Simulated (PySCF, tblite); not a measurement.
Isomers of C6H6F3O (doublet state), one GFN2-xTB conformer each. Single-point energies are computed at B3LYP/pcH-1 (PySCF, gas phase, no added dispersion term), electronic only. GFN2-xTB treats the open shell by occupation alone, and not every SCF solution was tested for stability.

Question: Rank them by B3LYP/pcH-1 energy, lowest first (kcal/mol).
A. `[CH3:1]/[C:2]([O:3][C:4]([F:5])([F:6])[F:7])=[C:8]1\[CH:9][CH2:10]1` (doublet state) with C1–C2–O3–C4 180°
B. `[CH2:1]=[CH:2][O:3][CH:4][CH2:5][C:6]([F:7])=[C:8]([F:9])[F:10]` (doublet state) with C1–C2–O3–C4 -176°, C2–O3–C4–C5 -165°, O3–C4–C5–C6 88°, C4–C5–C6–F7 78°
C. `[H]/[C:1]=[C:2](\[CH3:3])[O:4][CH2:5][C:6]([F:7])=[C:8]([F:9])[F:10]` (doublet state) with C1–C2–O4–C5 0°, C2–O4–C5–C6 -166°, O4–C5–C6–F7 -135°
D. `[F:1][C:2]([F:3])([F:4])[CH2:5][C@H:6]1[CH2:7][CH:8]=[C:9][O:10]1` (doublet state) with C2–C5–C6–C7 74°
E. `[CH2:1]=[CH:2][O:3]/[CH:4]=[CH:5]\[C:6]([F:7])[CH:8]([F:9])[F:10]` (doublet state) with C1–C2–O3–C4 180°, C2–O3–C4–C5 -179°, C4–C5–C6–F7 0°, C5–C6–C8–F9 58°
F. `[CH2:1]=[CH:2]/[C:3]=[CH:4]\[CH2:5][O:6][C:7]([F:8])([F:9])[F:10]` (doublet state) with C3–C4–C5–O6 -9°, C4–C5–O6–C7 -86°

Answer: F (0.0), E (2.2), D (6.7), A (12.0), B (25.5), C (41.5).

Neighbours under 5.0 kcal/mol apart (C=C/[C]=C\COC(F)(F)F and C=CO/C=C\[C](F)C(F)F; C=CO/C=C\[C](F)C(F)F and FC(F)(F)C[C@H]1CC=[C]O1) can change places with a better method, another conformer or zero-point energy. GFN2-xTB itself gives, in the same order: 4.4, 0.0, 4.0, 1.9, 18.7, 40.3. GFN2-xTB puts C=CO/C=C\[C](F)C(F)F lowest instead; measured from each level's own lowest isomer, the values differ by up to 10.1 kcal/mol (C/C(OC(F)(F)F)=C1\[CH]C1: 1.9 against 12.0).

What happens when harmonic zero-point energies from GFN2-xTB frequencies are added?

```tsv
SMILES	ZPE (kcal/mol)	electronic (kcal/mol)	with ZPE (kcal/mol)
C=C/[C]=C\COC(F)(F)F	65.8	0.0	0.0
C=CO/C=C\[C](F)C(F)F	66.5	2.2	2.9
FC(F)(F)C[C@H]1CC=[C]O1	68.4	6.7	9.3
C/C(OC(F)(F)F)=C1\[CH]C1	66.1	12.0	12.3
C=CO[CH]CC(F)=C(F)F	66.1	25.5	25.8
[H]/[C]=C(\C)OCC(F)=C(F)F	65.7	41.5	41.4
```

The zero-point energies span 2.7 kcal/mol. The order is unchanged.

As an exercise, what shares would exp(−E/RT) give at 2000 K from these electronic energies alone (no entropy, no degeneracies)?

RT = 3.974 kcal/mol: C=C/[C]=C\COC(F)(F)F 55.2 %, C=CO/C=C\[C](F)C(F)F 31.8 %, FC(F)(F)C[C@H]1CC=[C]O1 10.3 %, C/C(OC(F)(F)F)=C1\[CH]C1 2.7 %, C=CO[CH]CC(F)=C(F)F 0.1 %, [H]/[C]=C(\C)OCC(F)=C(F)F under 0.1 %.

Wall time of the runs with 16 atoms in the input: PySCF (6 runs), 51 s to 2.1 min each. They ran on one thread of various AMD EPYC and Arm Neoverse processors. Each time covers all that its run computed. The hosts were shared, so the times are rough.
